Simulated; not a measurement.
The mendelevium ion Md2+, 99 electrons, occupied as [Hg] 5f13 6p5.75 7p0.25 (fractional occupations, a model configuration).

Method: scalar-relativistic Kohn-Sham, BLYP, spin-polarised, spherical densities, finite nucleus; open shells are filled with parallel spins first (spin-orbit coupling, left out, can overturn this in heavy ions); Fermi nuclear charge, rms radius 5.89 fm (estimated from 0.836 A^(1/3) + 0.57 fm); computed with a radial shooting solver on a logarithmic mesh with Libxc functionals.

Energy parts (hartree):
total: -35608.8159
kinetic: 43751.7943
electron-nucleus: -91821.9772
Hartree: 13023.1987
exchange-correlation: -561.8317

Orbitals (lengths in bohr, moments of r in powers of bohr):
\begin{tabular}{lrrrrr}
orbital & occ. & eigenvalue (hartree) & <r^4> & <r> & <r^2> \\ \hline
1s up & 1 & -5374.123 & 1.170e-07 & 0.01181 & 0.0001987 \\
1s down & 1 & -5374.123 & 1.170e-07 & 0.01181 & 0.0001987 \\
2s up & 1 & -1043.253 & 0.00001524 & 0.04950 & 0.002930 \\
2s down & 1 & -1043.252 & 0.00001524 & 0.04950 & 0.002930 \\
2p up & 3 & -834.8002 & 0.00001546 & 0.04750 & 0.002774 \\
2p down & 3 & -834.7996 & 0.00001546 & 0.04750 & 0.002774 \\
3s up & 1 & -271.3893 & 0.0005362 & 0.1281 & 0.01883 \\
3s down & 1 & -271.3837 & 0.0005362 & 0.1281 & 0.01883 \\
3p up & 3 & -214.7262 & 0.0006936 & 0.1346 & 0.02105 \\
3p down & 3 & -214.7201 & 0.0006935 & 0.1346 & 0.02105 \\
3d up & 5 & -172.4661 & 0.0005438 & 0.1231 & 0.01770 \\
3d down & 5 & -172.4612 & 0.0005438 & 0.1231 & 0.01770 \\
4s up & 1 & -73.09842 & 0.01035 & 0.2748 & 0.08520 \\
4s down & 1 & -73.09450 & 0.01035 & 0.2748 & 0.08520 \\
4p up & 3 & -54.66332 & 0.01517 & 0.3003 & 0.1023 \\
4p down & 3 & -54.66000 & 0.01517 & 0.3003 & 0.1023 \\
4d up & 5 & -38.56139 & 0.01860 & 0.3102 & 0.1106 \\
4d down & 5 & -38.55768 & 0.01860 & 0.3102 & 0.1106 \\
4f up & 7 & -22.38043 & 0.01867 & 0.2995 & 0.1041 \\
4f down & 7 & -22.37480 & 0.01866 & 0.2995 & 0.1041 \\
5s up & 1 & -17.28188 & 0.1665 & 0.5560 & 0.3456 \\
5s down & 1 & -17.26503 & 0.1663 & 0.5559 & 0.3454 \\
5p up & 3 & -11.34985 & 0.2857 & 0.6321 & 0.4484 \\
5p down & 3 & -11.32893 & 0.2854 & 0.6319 & 0.4481 \\
5d up & 5 & -5.81333 & 0.5494 & 0.7296 & 0.6045 \\
5d down & 5 & -5.78938 & 0.5488 & 0.7293 & 0.6041 \\
6s up & 1 & -2.88413 & 4.094 & 1.227 & 1.682 \\
6s down & 1 & -2.85977 & 4.118 & 1.228 & 1.686 \\
6p up & 3 & -1.53458 & 11.65 & 1.567 & 2.768 \\
6p down & 2.75 & -1.51524 & 11.83 & 1.571 & 2.787 \\
5f up & 7 & -0.81042 & 4.467 & 1.071 & 1.414 \\
5f down & 6 & -0.78584 & 4.618 & 1.075 & 1.429 \\
7p up & 0.25 & -0.40595 & 547.8 & 4.179 & 19.48 \\
7p down & 0 & -0.40072 & 540.1 & 4.167 & 19.36 \\
\end{tabular}

The highest occupied level is 7p up at -11.046 eV. Spin moment in Bohr magnetons: 1.5. The electron density at the nucleus is 1.497e+07 e/bohr^3 (large components only). The density falls to 0.001 e/bohr^3 at r = 3.67 bohr.

Timing: the run behind this took 0.41 s on one thread (processor not recorded).
